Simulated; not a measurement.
All-electron atom: the neptunium ion Np33+ in [Kr] 4d10 4f14. Calculated with a radial shooting solver on a logarithmic mesh with Libxc functionals: scalar-relativistic Kohn-Sham, LDA (Slater exchange, VWN5 correlation), spin-polarised, spherical densities, finite nucleus; Fermi nuclear charge, rms radius 5.7436 fm.

Normalised radial functions P(r) = r R(r), r in bohr:

```
   r/bohr * 4s, o 4d (the largest magnitude, 2.14, reaches the edge; | marks zero, & curves that meet)
0.0008769                             o   *
0.0009887                             o   *
 0.001115                             o   *
 0.001257                             o   *
 0.001417                             o    *
 0.001598                             o    *
 0.001816                             o    *
 0.002048                             o     *
 0.002309                             o     *
 0.002603                             o     *
 0.002935                             o      *
 0.003309                             o      *
 0.003761                             o      *
  0.00424                             o      *
 0.004781                             o      *
  0.00539                             o      *
 0.006078                             o      *
 0.006853                             o      *
 0.007726                             o      *
 0.008781                             o     *
 0.009901                             o    *
  0.01116                             o   *
  0.01259                             |o *
  0.01419                             |&
    0.016                            *|o
  0.01819                          *  |o
   0.0205                        *    | o
  0.02312                      *      | o
  0.02607                    *        |  o
  0.02939                   *         |   o
  0.03314                  *          |    o
  0.03766                  *          |     o
  0.04246                   *         |       o
  0.04788                     *       |        o
  0.05398                        *    |          o
  0.06086                            *|           o
  0.06862                             |  *          o
  0.07799                             |       *      o
  0.08794                             |           *  o
  0.09915                             |             o*
   0.1118                             |            o  *
    0.126                             |         o    *
   0.1421                             |    o    *
   0.1602                             o   *
   0.1821                       o*    |
   0.2053                *o           |
   0.2315         *  o                |
    0.261    *  o                     |
   0.2943  *  o                       |
   0.3318   * o                       |
   0.3771      o*                     |
   0.4252          o *                |
   0.4794             o   *           |
   0.5406                  o  *       |
   0.6095                     o   *   |
   0.6872                        o  * |
    0.781                           o*|
   0.8806                            o*
   0.9929                             &
    1.119                             &
```

4s: eigenvalue -2398.9 eV, 3 radial nodes at r = 0.0152, 0.0633, 0.170 bohr, <r> = 0.312 bohr, 90 % of the charge inside 0.445 bohr. 4d: eigenvalue -1699.7 eV, 1 radial node at r = 0.161 bohr, <r> = 0.343 bohr, 90 % of the charge inside 0.505 bohr.

Time and hardware: the run behind this took 0.22 s of wall time on one thread (processor not recorded).
